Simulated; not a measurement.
The gradient vanishes at this geometry of [SiH3]+ (point group D3h).

```xyz
4

Si     0.0000     0.0000     0.0000
H     -0.7329     0.0000     1.2695
H     -0.7329     0.0000    -1.2695
H      1.4659     0.0000     0.0000
```
Charge +1, spin multiplicity 1.

### Question
Minimum or saddle, according to Hartree-Fock/cc-pVDZ, restricted?

### Answer
Minimum. Modes (cm⁻¹): 906, 1006, 1006, 2398, 2465, 2465.
